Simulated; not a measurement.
A set of 12 reactions (hydrolysis), with CCSD(T)/CBS values in kJ/mol:

| reaction | ΔE |
| --- | --- |
| `C[SiH](O)CF` + H₂O → `O[SiH](O)CF` + CH₄ | -108.4 |
| `S[SiH](S)S` + H₂O → `O[SiH](S)S` + H₂S | -36.4 |
| `O[CH2][SnH2][OH]` + H₂O → `[OH][SnH2][OH]` + CH₃OH | -55.9 |
| `C=C(Cl)OC` + H₂O → `C=C(O)Cl` + CH₃OH | 17.8 |
| `C[O][W](=[NH])(=[NH])[Cl]` + H₂O → `C[O][W](=[NH])(=[NH])[OH]` + HCl | 45.1 |
| `FC[C@@H](F)[C@H](F)CF` + H₂O → `OC(F)CF` + `FCCF` | 20.0 |
| `[GeH3][S]S[AsH2]` + H₂O → `O[AsH2]` + `S[S][GeH3]` | 63.9 |
| `N[Si]1(F)C=N1` + H₂O → `O[Si]1(F)C=N1` + NH₃ | -30.6 |
| `[CH3][Al]([AlH2])[SiH3]` + H₂O → `[CH3][Al]([OH])[SiH3]` + `[AlH3]` | -137.4 |
| `C=NC[TeH]` + H₂O → `OC[TeH]` + `C=N` | 46.7 |
| `NC(S)O[SiH3]` + H₂O → `OC(S)O[SiH3]` + NH₃ | 12.8 |
| `N[SiH2][SiH](F)[SiH3]` + H₂O → `N[SiH2][SiH](O)F` + SiH₄ | -109.6 |

Isolated molecules relaxed with PBE0-D4/def2-TZVP; ΔE leaves out vibrations. CBS: MP2 limit from def2 TZ/QZ plus the TZ coupled-cluster correction, frozen cores. This one scheme is used for every species. DFT in def2-TZVPP. B3LYP here is the variant with VWN-RPA as its local correlation; programs differ in this. Elements past krypton have def2 core potentials. For As, Ge, Sn, Te, W outer-core shells are correlated without core-valence functions, which leaves a few kJ/mol of doubt a bond. Scalar relativity is left out up to krypton. One conformer a species, not always the lowest.

Q: Give the mean, mean absolute and largest difference (level minus CCSD(T)/CBS, kJ/mol) for: PBE-D4, PBE0-D4, ωB97X-V, ωB97M-V, B2PLYP, PBE, r2SCAN, PBE0, B3LYP, MP2/def2-TZVPP, CCSD/def2-TZVPP, SCS-MP2/def2-QZVPP, MP2/CBS(def2), CCSD/CBS(def2). (Best estimate.)

A: the program gave:
```csv
level,mean,mean absolute,largest
PBE-D4,1.8,6.5,17.6
PBE0-D4,1.6,5.4,14.6
ωB97X-V,-6.8,6.8,-14.7
ωB97M-V,-6.6,6.6,-14.1
B2PLYP,-8.0,8.0,-12.9
PBE,-1.5,7.9,-17.5
r2SCAN,-5.9,5.9,-12.3
PBE0,-1.4,6.1,-14.4
B3LYP,-10.2,10.2,-19.7
MP2/def2-TZVPP,-1.0,4.1,-12.6
CCSD/def2-TZVPP,-5.3,5.3,-11.8
SCS-MP2/def2-QZVPP,-3.7,5.0,-13.5
MP2/CBS(def2),2.5,5.7,15.3
CCSD/CBS(def2),-1.8,1.9,-3.8
```

The largest T1 diagnostic in the set is 0.020, for `C[O][W](=[NH])(=[NH])[OH]` (customary mark 0.02).

CCSD(T)/CBS is a level of theory with its own doubt, and the functionals carry their triple-zeta basis error, so these figures describe this set and don't rank the functionals.

Wall times of runs on species here (2 to 14 atoms): PBE-D4/def2-TZVPP single point (35 runs), 0.2 to 16 s each on 2 to 4 threads, plus one NVIDIA H100 GPU for 2 of the runs; wB97X-V/def2-TZVPP single point (35 runs), 0.45 to 21 s each on 2 to 4 threads, plus one NVIDIA H100 GPU for 2 of the runs; MP2/def2-QZVPP single point (25 runs), 5.5 to 55 s each on 2 to 4 threads, plus one NVIDIA H100 GPU for 2 of the runs; CCSD(T)/def2-TZVPP single point (35 runs), 0.25 s to 6.1 min each on 2 to 4 threads, plus one NVIDIA H100 GPU for 4 of the runs. They ran on various AMD EPYC, Arm Neoverse and Intel Xeon processors (where recorded). Some hosts and some GPUs were shared, and the program was a development build.
